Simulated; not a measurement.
Input:

Input:
```yaml
crystal:
  periodic: [false, false, false]
  atoms:
    - {symbol: Br, position_ang: [-0.00000000, -0.00000000, -1.72518901]}
    - {symbol: H, position_ang: [0.00000000, 0.00000000, 0.00000000]}
    - {symbol: Br, position_ang: [0.00000000, 0.00000000, 1.72518901]}
basis:
  gaussian:
    orbitals: def2-TZVP
hamiltonian:
  xc: {name: HF}
total_charge: -1
relax: {f_tol: 0.003, max_steps: 100}
```

Which total energy does the run end on?

-5145.50311 Eh (HF/def2-TZVP). The basis has 102 functions.

It need not be the lowest isomer of its formula.
